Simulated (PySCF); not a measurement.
**Working out the ionisation energy of Rn**

Rn [Rn] (1S) → Rn⁺ [Xe] 4f14 5d10 6s2 6p5 (2P). All numbers are calculated (PySCF 2.14, scalar relativity through the core potential, in cc-pVTZ-PP with ECP60MDF). Frozen: 5s2 5p6 5d10. Energies in hartree (1 hartree = 27.21139 eV):

```tsv
part	Rn (lower)	Rn⁺ (upper)
UHF	-287.542779	-287.144288
CCSD correlation	-0.139673	-0.115121
(T)	-0.003901	-0.002742
```

Problem. What does Hartree-Fock give?

Solution. (-287.144288) − (-287.542779) = 0.398491 hartree = 10.843 eV.

Problem. What do CCSD and CCSD(T) give?

Solution. The CCSD correlation energies differ by 0.024552 hartree = 0.668 eV and the triples by 0.001159 hartree = 0.032 eV, so CCSD gives 11.511 eV and CCSD(T) 11.543 eV.

Reference: 10.748 eV (measured; NIST Atomic Spectra Database, ionization energies), between the lowest levels; spin-orbit coupling is absent from the calculation.

What remains against the reference includes basis incompleteness, the frozen core and higher excitations.

Of two of the runs behind this (PySCF), the shorter took 0.16 s of wall time and the longer 0.46 s, on one thread of Arm Neoverse V1. The hosts were shared with other jobs. Work shared with other runs, such as the integrals, isn't counted.
